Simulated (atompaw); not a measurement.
# Pseudopotential generation for gold: PAW (atompaw), PBEsol, scalar-relativistic.

| Property | Result |
| --- | --- |
| Element | Au (Z = 79) |
| Generator | atompaw 4.2.0.5 |
| Type | PAW |
| Functional | PBEsol |
| Relativity | scalar-relativistic |
| Frozen core | [Kr] 4d10 4f14 |
| Valence charge | 19 |
| Reference configuration | 5s2 5p6 5d10 6s0.5 6p0.5 |
| Partial waves | 5s (bound): rc 1.70 bohr; 6s (bound): rc 1.70 bohr; 5p (bound): rc 1.70 bohr; 6p (bound): rc 1.70 bohr; 5d (bound): rc 1.70 bohr; 5d channel at 4 Ry: rc 1.60 bohr |
| Local potential | troulliermartins scheme with l = 3 at 0 Ry, radius 1.15 bohr |
| Core correction | smooth core density matched at 1.15 bohr |
| Augmentation charge | besselshape compensation charge, radius 1.50 bohr; PAW radius 1.70 bohr; waves and projectors: custom rrkj vanderbiltortho |

All-electron outer shells of the reference configuration (PBEsol, scalar-relativistic, ld1.x):

```csv
shell,level (eV),outermost node (bohr),outermost maximum (bohr)
4d,-326.91,0.20,0.41
5s,-109.61,0.48,0.84
4f,-82.35,–,0.37
5p,-60.99,0.52,0.96
5d,-8.05,0.56,1.21
6s,-6.67,1.11,2.29
6p,-1.32,1.32,3.47
```

Q: Does this generation succeed?

A: No. atompaw 4.2.0.5 stopped with "atompaw: The overlap operator has at least one negative eigenvalue!": the overlap operator built from these waves and projectors is not positive definite.

The atompaw run behind this lasted 60 s of wall time on one thread (processor not recorded).
